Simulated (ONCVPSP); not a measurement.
U (Z = 92): one change to an ONCV potential, before and after

| Quantity | Value |
| --- | --- |
| Element | uranium (U) |
| Generator | ONCVPSP 4.0.1 |
| Type | optimised norm-conserving Vanderbilt (ONCV) |
| Functional | PBE |
| Relativity | fully relativistic |
| Frozen core | [Xe] 4f14 5d10 |
| Valence charge | 14 |
| Reference configuration | 5f3 6s2 6p6 6d2 7s1 |
| Partial waves | 6s+7s: rc 2.25 bohr, ncon 5, nbas 10, qcut 5.2 1/bohr, 2 projectors; 6p: rc 2.55 bohr, ncon 4, nbas 8, qcut 4.7 1/bohr, 3 projectors, debl 2.7 Ha; 6d: rc 2.75 bohr, ncon 4, nbas 7, qcut 3.2 1/bohr, 1 projector; 5f: rc 1.90 bohr, ncon 4, nbas 8, qcut 8.5 1/bohr, 3 projectors, debl 1.8 Ha |
| Local potential | polynomial inside 1.20 bohr (lpopt 5, dvloc0 2 Ha) |
| Core correction | Teter function, fcfact 2.5, rcfact 1 |

Open shells are filled in proportion to 2j + 1.

All-electron outer shells of the reference configuration (PBE, scalar-relativistic, ld1.x):

```json
{"shell": "5d", "level (eV)": "-98.17", "outermost node (bohr)": "0.43", "outermost maximum (bohr)": "0.80"}
{"shell": "6s", "level (eV)": "-47.00", "outermost node (bohr)": "0.78", "outermost maximum (bohr)": "1.35"}
{"shell": "6p", "level (eV)": "-22.46", "outermost node (bohr)": "0.89", "outermost maximum (bohr)": "1.61"}
{"shell": "7s", "level (eV)": "-3.91", "outermost node (bohr)": "1.75", "outermost maximum (bohr)": "3.50"}
{"shell": "5f", "level (eV)": "-2.55", "outermost node (bohr)": "0.44", "outermost maximum (bohr)": "1.05"}
{"shell": "6d", "level (eV)": "-1.87", "outermost node (bohr)": "1.07", "outermost maximum (bohr)": "2.44"}
```

Change: p: debl 4.9.

Cutoffs: the cutoffs (Ha) at which the residual kinetic energy of the hardest occupied pseudo-wave falls to 1 and 0.1 mHa per electron; they do not see the model core or the augmentation charge, which bear on the density cutoff. Errors are all-electron minus pseudo energies relative to the spin-unpolarised reference configuration.

Task: How do hardness, ghosts and transferability respond?

Result: The potential gets neither clearly harder nor softer (30 Ha and 34 Ha → 30 Ha and 34 Ha); both files keep a bound ghost (s); the errors of the 4 common tests hardly move; the range in which the p3/2 phases agree narrows (upper end at the end of the scan → 1.1); the range in which the p1/2 phases agree narrows (upper end 4.9 → 0.5).

```tsv
quantity	base	changed
cutoff, loose	30 Ha	30 Ha
cutoff, tight	34 Ha	34 Ha
bound ghosts	s	s
GHOST(+) flags under 300 eV	d5/2 at 9.5 eV, d3/2 at 14.6 eV, p3/2 at 97.5 eV, p1/2 at 133.3 eV	d5/2 at 9.5 eV, d3/2 at 14.6 eV, p3/2 at 182.1 eV, p1/2 at 211.8 eV
error for 5f3 6s2 6p6 6d1 7s2, meV [ΔE -1.97 eV]	-4.2	-4.2
error for 5f3 6s2 6p6 6d1 7s1, meV [ΔE 4.75 eV]	-0.9	-0.9
error for 5f3 6s2 6p6 6d1 7s0, meV [ΔE 16.80 eV]	+5.8	+5.9
error for 5f3 6s2 6p6 6d2 7s0, meV [ΔE 6.26 eV]	+0.2	+0.2
s: phases at 2.29 bohr within 0.05 rad from the reference energy up to (Ha; the scan ends near 5)	to the end of the scan	to the end of the scan
p3/2: phases at 2.58 bohr within 0.05 rad from the reference energy up to (Ha; the scan ends near 5)	to the end of the scan	1.1
p1/2: phases at 2.58 bohr within 0.05 rad from the reference energy up to (Ha; the scan ends near 5)	4.9	0.5
d5/2: phases at 2.79 bohr within 0.05 rad from the reference energy up to (Ha; the scan ends near 5)	0.3	0.3
d3/2: phases at 2.79 bohr within 0.05 rad from the reference energy up to (Ha; the scan ends near 5)	0.4	0.4
f7/2: phases at 1.93 bohr within 0.05 rad from the reference energy up to (Ha; the scan ends near 5)	to the end of the scan	to the end of the scan
f5/2: phases at 1.93 bohr within 0.05 rad from the reference energy up to (Ha; the scan ends near 5)	to the end of the scan	to the end of the scan
rms error of d²Exc/dni dnj with the model core, mHa	5.85	5.85
```

 A true bound ghost makes a file unfit for plane-wave use even where its test errors are small: the radial tests pick states by their node count and pass the ghost by.

The phases are scanned on a grid, which can step over a narrow ghost, so a range of agreement may be shorter than given.

Of two timed runs behind this, the shorter took 22 s of wall time and the longer 23 s, on one thread (processor not recorded).
